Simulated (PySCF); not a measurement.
C₄H₅, SMILES C=C[C]=C, multiplicity 2. Atoms are numbered in the order given.

```xyz
9

C     -0.1764     1.8907     0.0000
C      0.1541     0.6261     0.0000
C      0.5003    -0.6843     0.0000
C     -0.3869    -1.7663     0.0000
H     -0.3236     2.4520     0.9344
H     -0.3236     2.4520    -0.9344
H      1.5787    -0.9025     0.0000
H     -1.4679    -1.6085     0.0000
H     -0.0096    -2.7905     0.0000
```
Charge 0, spin multiplicity 2.

The structure is a stationary point at r2SCAN-D4/def2-SVP. The isomer is the one that the SMILES or the coordinates give; other isomers of the formula were not compared. One conformer was computed; it need not be the lowest.

Two levels are set side by side: PBE/pcH-1 (PySCF) and PBE0/pcH-1 (PySCF). Contact hyperfine couplings, same geometry. Differences are taken from unrounded values.

```tsv
quantity	PBE0
A(iso) of 13C, atom C1 (MHz)	-44.5
A(iso) of 13C, atom C2 (MHz)	58.6
A(iso) of 13C, atom C3 (MHz)	-60.0
A(iso) of 13C, atom C4 (MHz)	70.9
A(iso) of 1H, atom H5 (MHz)	103.4
A(iso) of 1H, atom H6 (MHz)	103.4
A(iso) of 1H, atom H7 (MHz)	20.7
A(iso) of 1H, atom H8 (MHz)	-49.8
A(iso) of 1H, atom H9 (MHz)	-51.2
```

### Question
What does PBE give, and how far is it from PBE0? (The exact figures need the calculation; the answer reports its results.)

### Answer

```
quantity                        PBE  PBE minus PBE0
----------------------------  -----  --------------
A(iso) of 13C, atom C1 (MHz)  -34.4            10.1
A(iso) of 13C, atom C2 (MHz)   40.7           -18.0
A(iso) of 13C, atom C3 (MHz)  -42.1            17.9
A(iso) of 13C, atom C4 (MHz)   52.1           -18.8
A(iso) of 1H, atom H5 (MHz)   101.3            -2.1
A(iso) of 1H, atom H6 (MHz)   101.3            -2.1
A(iso) of 1H, atom H7 (MHz)    10.9            -9.8
A(iso) of 1H, atom H8 (MHz)   -40.7             9.1
A(iso) of 1H, atom H9 (MHz)   -42.0             9.2
```

Rough cost on one machine, each run with all the roots and properties that it gave: PBE0 against PBE within a factor of 2.
